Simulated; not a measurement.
The numbers below are computed, except where a source is named.
Og, configuration [Rn] 5f14 6d9.5 7s2 7p6 7d0.5 (fractional occupations, a model configuration).

Code: a radial shooting solver on a logarithmic mesh with Libxc functionals. Model: Dirac Kohn-Sham, PBE, spin-unpolarised, spherical densities, finite nucleus; open shells fill j = l - 1/2 first; Fermi nuclear charge, rms radius 6.14 fm (estimated from 0.836 A^(1/3) + 0.57 fm).

Energy parts (eV):
total: -1492319.59
kinetic: 2280796.00
electron-nucleus: -4270813.92
Hartree: 519067.26
exchange-correlation: -21368.93

Orbitals (lengths in bohr, moments of r in powers of bohr; r(90%) holds 90 % of the orbital's charge):
| orbital | occ. | eigenvalue (eV) | r(90%) |
|---|---|---|---|
| 1s1/2 | 2 | -221558.1 | 0.0171 |
| 2s1/2 | 2 | -46277.10 | 0.0590 |
| 2p1/2 | 2 | -45394.43 | 0.0489 |
| 2p3/2 | 4 | -30619.83 | 0.0685 |
| 3s1/2 | 2 | -12570.62 | 0.145 |
| 3p1/2 | 2 | -12077.64 | 0.137 |
| 3p3/2 | 4 | -8471.503 | 0.172 |
| 3d3/2 | 4 | -7638.898 | 0.152 |
| 3d5/2 | 6 | -7069.220 | 0.161 |
| 4s1/2 | 2 | -3703.472 | 0.299 |
| 4p1/2 | 2 | -3447.635 | 0.295 |
| 4p3/2 | 4 | -2401.730 | 0.359 |
| 4d3/2 | 4 | -1991.488 | 0.354 |
| 4d5/2 | 6 | -1833.660 | 0.370 |
| 4f5/2 | 6 | -1297.812 | 0.350 |
| 4f7/2 | 8 | -1250.581 | 0.357 |
| 5s1/2 | 2 | -1026.448 | 0.574 |
| 5p1/2 | 2 | -906.5693 | 0.583 |
| 5p3/2 | 4 | -595.3359 | 0.706 |
| 5d3/2 | 4 | -417.5650 | 0.750 |
| 5d5/2 | 6 | -375.4487 | 0.785 |
| 5f5/2 | 6 | -162.0400 | 0.901 |
| 5f7/2 | 8 | -152.2439 | 0.922 |
| 6s1/2 | 2 | -222.9945 | 1.13 |
| 6p1/2 | 2 | -175.7807 | 1.19 |
| 6p3/2 | 4 | -101.1559 | 1.49 |
| 6d3/2 | 4 | -43.4555 | 1.82 |
| 6d5/2 | 5.5 | -36.3894 | 1.94 |
| 7s1/2 | 2 | -30.4830 | 2.54 |
| 7p1/2 | 2 | -17.7949 | 2.96 |
| 7p3/2 | 4 | -7.8476 | 4.15 |
| 7d3/2 | 0.5 | -0.3971 | 17.6 |
| 7d5/2 | 0 | -0.3530 | 19.0 |

The highest occupied level is 7d3/2 at -0.397 eV. The density falls to 0.001 e/bohr^3 at r = 4.76 bohr.

The run behind this took 0.32 s on one thread (processor not recorded).
